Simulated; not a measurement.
A made-up structure of CH2BOSe (charge +1), singlet:

```csv
atom,x (Å),y (Å),z (Å)
B1,-0.5255,1.1790,-0.2527
Se2,0.6183,-0.4145,-1.3183
C3,0.7232,-1.6027,0.3147
O4,0.8023,-2.3583,1.3128
H5,-0.7841,2.1826,-1.0799
H6,-0.8342,1.0139,1.0233
```

It is relaxed with PBE-D4/def2-SVP and then PBE0-D4/def2-TZVP. Atoms count as bonded within 1.22 times the sum of their covalent radii (H–H: 0.88 Å). The end point is not checked to be a true minimum.

(1) Does its bonding change? (Judge from chemistry; the calculation decides.)

## Answers

(1) The calculation gives: No: no bond forms or breaks.

Where it ends: The first stage lowers the energy by 1.53 eV in 4 steps. It ends as CH₂BOSe ([BH2][Se][C][O]), total charge +1:
```csv
atom,x (Å),y (Å),z (Å)
B1,-0.4691,1.0527,-0.2258
Se2,0.5522,-0.3702,-1.1770
C3,0.6456,-1.4309,0.2812
O4,0.7163,-2.1057,1.1723
H5,-0.7002,1.9489,-0.9642
H6,-0.7447,0.9052,0.9135
```

Labels in which every atom is bracketed show which atoms are joined, not bond orders.

For scale, one of the runs: PBE0-D4/def2-TZVP relaxation, 153 basis functions, launched by `dft run in.yaml --threads 2 --pin off --events-out ev --progress --plain --max-ram 4352MiB`. Hardware: 2 CPU threads of an AMD EPYC 9R45, shared host. Wall time about 9.5 s.
